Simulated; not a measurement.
Correlation energies from several functionals, in hartree. Species: Cd2+ [Kr] 4d10; Be+ [He] 2s1; Pb3+ [Xe] 4f14 5d10 6s1; Rn3+ [Hg] 6p3; Ca2+ [Ar]. Method: non-relativistic Kohn-Sham, LDA (Slater exchange, Perdew-Wang correlation), spin-polarised, spherical densities, point nucleus; computed with a radial shooting solver on a logarithmic mesh with Libxc functionals. Every spin shell is full or empty, so the densities are truly spherical. Functionals are evaluated on that one density, not self-consistently.

| functional | Cd2+ | Be+ | Pb3+ | Rn3+ | Ca2+ |
|---|---|---|---|---|---|
| PW92 | -4.4717 | -0.17228 | -8.4089 | -8.8252 | -1.5123 |
| PBEsol | -2.8151 | -0.068555 | -5.5336 | -5.8121 | -0.85791 |
| P86 | -2.8137 | -0.054592 | -5.5525 | -5.8376 | -0.84162 |
| PW91 | -2.6906 | -0.061737 | -5.3105 | -5.5767 | -0.81093 |
| AM05 | -4.1657 | -0.15060 | -7.9320 | -8.3303 | -1.3765 |
| OP (B88) | -2.3094 | -0.068420 | -4.2829 | -4.4645 | -0.76794 |
| revTPSS | -2.5197 | -0.054803 | -4.9830 | -5.2313 | -0.75963 |
| SCAN | -2.4758 | -0.050331 | -4.9684 | -5.2248 | -0.72459 |
| r2SCAN | -2.4889 | -0.050397 | -4.9826 | -5.2435 | -0.73188 |
| B95 | -3.0317 | -0.061788 | -6.1607 | -6.4843 | -0.87844 |
| Tao-Mo | -2.4048 | -0.036904 | -4.8406 | -5.0820 | -0.68525 |

Timing: 5 timed runs behind this took 0.12 to 0.43 s of wall time each (median 0.28 s), on one thread (processor not recorded).
